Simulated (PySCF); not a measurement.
Species: C8H9F (charge +1 and doublet state).
SMILES with atom numbers: `[CH3:1][CH2:2][C:3]1=[CH:4][CH:5]=[C:6]([F:7])[CH:8][CH+:9]1` (hydrogens: H10, H11, H12 on C1; H13, H14 on C2; H15 on C4; H16 on C5; H17 on C8; H18 on C9)

Geometry (PBE0-D3(BJ)/def2-SVP, Å), atoms numbered from 1 in this order:
```
atom  x, y, z in Å
C1     2.5697    0.3717    0.4876
C2     1.6030   -0.1779   -0.5394
C3     0.1556   -0.1202   -0.2521
C4    -0.7638   -0.6359   -1.2334
C5    -2.1145   -0.5981   -1.0285
C6    -2.5876   -0.0350    0.1831
F7    -3.8599    0.0179    0.3895
C8    -1.7161    0.4767    1.1825
C9    -0.3656    0.4311    0.9600
H10    2.4078    1.4445    0.6711
H11    3.6001    0.2561    0.1262
H12    2.4992   -0.1630    1.4465
H13    1.8324   -1.2384   -0.7827
H14    1.7444    0.3113   -1.5279
H15   -0.3623   -1.0609   -2.1571
H16   -2.8348   -0.9794   -1.7555
H17   -2.1486    0.8922    2.0956
H18    0.3236    0.8200    1.7110
```

The hyperfine couplings belong to this conformer and change with its torsions.

The calculation used UKS B3LYP, IGLO-III on C F, pcH-1 on H, non-relativistic, mean-field spin-orbit, GIAO (PySCF 2.14.0). Isolated species at its PBE0-D3(BJ)/def2-SVP geometry (one conformer only). No stability test was run, so a lower SCF solution isn't excluded.

**Question.** Break the g tensor into its mass correction, gauge correction and orbital-Zeeman/spin–orbit terms.

**Answer.** 
| Δg (ppm) | 1 | 2 | 3 |
| --- | --- | --- | --- |
| relativistic mass correction | -175 | -175 | -175 |
| gauge correction | -1 | 47 | 33 |
| orbital Zeeman/spin–orbit | -30 | 1289 | 2063 |
| total | -206 | 1161 | 1920 |

So g = 2.00211, 2.00348, 2.00424 and g_iso = 2.00328; the tensor is rhombic: the two nearest values differ by 36 % of g3 − g1. Axes: g2 points within 3° of the C2–C3 bond.

**Question.** What are the electron Larmor frequencies g μB B/h along the three axes at 350 mT?

**Answer.** 9.8077, 9.8144, 9.8181 GHz for g1, g2 and g3, a range of 10.4 MHz.

**Question.** Average each term over the three axes. Which is largest in size?

**Answer.** The orbital-Zeeman/spin–orbit term 1107, the mass correction -175 and the gauge correction 26 ppm, for a total of 958 ppm. The orbital-Zeeman/spin–orbit term is the largest in size. The mass correction is the same along every axis, so the anisotropy comes from the other two: their spans along these axes are 48 (gauge) and 2093 ppm (orbital Zeeman/spin–orbit).

**Question.** In a frozen sample, at which fields do the three g values resonate at 9.5, 34, 94 and 263 GHz (hyperfine left aside), and which band first spreads them over more than twice a line width of 0.3 mT?

**Answer.** 
| band | GHz | B(g3) mT | B(g2) mT | B(g1) mT | spread mT |
| --- | --- | --- | --- | --- | --- |
| X | 9.5 | 338.66 | 338.79 | 339.02 | 0.36 |
| Q | 34.0 | 1212.04 | 1212.50 | 1213.33 | 1.29 |
| W | 94.0 | 3350.94 | 3352.21 | 3354.50 | 3.56 |
| J | 263.0 | 9375.50 | 9379.06 | 9385.46 | 9.96 |

The spread grows in proportion to the frequency. Q band is the first where it exceeds 0.6 mT.

The largest Mulliken spin populations are on C3 (+0.39), C6 (+0.36), F7 (+0.07) and C4 (+0.06).

The HOMO–LUMO gaps are 5.86 eV among the α and 2.64 eV among the β orbitals.

The SMILES draws the unpaired electron on C8; the largest computed Mulliken spin population is on C3 (0.39 against 0.05).

The PySCF run behind this (18 atoms in its input) took 2.7 min of wall time on one thread (processor not recorded).
